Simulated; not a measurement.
The einsteinium ion Es+, configuration [Rn] 5f9 6d2 7s1 (not the ground configuration). Method: Dirac Kohn-Sham, PBEsol, spin-unpolarised, spherical densities, finite nucleus; open shells fill j = l - 1/2 first; Fermi nuclear charge, rms radius 5.85 fm (estimated from 0.836 A^(1/3) + 0.57 fm); computed with a radial shooting solver on a logarithmic mesh with Libxc functionals.

Unscreened Slater integrals over Kohn-Sham orbitals (eV). Large and small components are both included. Empty in this configuration: 6d5/2.

\begin{tabular}{lr}
integral & value \\ \hline
F0(6d3/2,6d3/2) & 9.8236 \\
F2(6d3/2,6d3/2) & 5.0936 \\
F0(6d3/2,7s1/2) & 8.2494 \\
G2(6d3/2,7s1/2) & 3.0993 \\
F0(6d3/2,5f7/2) & 12.374 \\
F2(6d3/2,5f7/2) & 3.8236 \\
G3(6d3/2,5f7/2) & 1.5606 \\
G5(6d3/2,5f7/2) & 1.1762 \\
F0(6d3/2,5f5/2) & 12.420 \\
F2(6d3/2,5f5/2) & 3.7303 \\
G1(6d3/2,5f5/2) & 1.9070 \\
G3(6d3/2,5f5/2) & 1.4561 \\
F0(6d3/2,6d5/2) & 9.5090 \\
F2(6d3/2,6d5/2) & 4.9118 \\
G2(6d3/2,6d5/2) & 4.8971 \\
G4(6d3/2,6d5/2) & 3.2143 \\
F0(7s1/2,7s1/2) & 7.4357 \\
F0(7s1/2,5f7/2) & 9.4118 \\
G3(7s1/2,5f7/2) & 0.50646 \\
F0(7s1/2,5f5/2) & 9.4338 \\
G3(7s1/2,5f5/2) & 0.47819 \\
F0(7s1/2,6d5/2) & 8.0855 \\
G2(7s1/2,6d5/2) & 3.3161 \\
F0(5f7/2,5f7/2) & 22.697 \\
F2(5f7/2,5f7/2) & 11.253 \\
F4(5f7/2,5f7/2) & 7.3497 \\
F6(5f7/2,5f7/2) & 5.3982 \\
F0(5f7/2,5f5/2) & 23.011 \\
F2(5f7/2,5f5/2) & 11.419 \\
F4(5f7/2,5f5/2) & 7.4624 \\
G2(5f7/2,5f5/2) & 11.400 \\
G4(5f7/2,5f5/2) & 7.4525 \\
G6(5f7/2,5f5/2) & 5.4762 \\
F0(5f7/2,6d5/2) & 11.715 \\
F2(5f7/2,6d5/2) & 3.3997 \\
F4(5f7/2,6d5/2) & 1.7150 \\
G1(5f7/2,6d5/2) & 1.7038 \\
G3(5f7/2,6d5/2) & 1.3012 \\
G5(5f7/2,6d5/2) & 0.98616 \\
F0(5f5/2,5f5/2) & 23.339 \\
F2(5f5/2,5f5/2) & 11.600 \\
F4(5f5/2,5f5/2) & 7.5883 \\
F0(5f5/2,6d5/2) & 11.754 \\
F2(5f5/2,6d5/2) & 3.3104 \\
F4(5f5/2,6d5/2) & 1.6449 \\
G1(5f5/2,6d5/2) & 1.5507 \\
G3(5f5/2,6d5/2) & 1.2087 \\
G5(5f5/2,6d5/2) & 0.92236 \\
F0(6d5/2,6d5/2) & 9.2257 \\
F2(6d5/2,6d5/2) & 4.7729 \\
F4(6d5/2,6d5/2) & 3.1288 \\
\end{tabular}

Run time: the calculation behind this took 0.25 s of wall time on one thread (processor not recorded).
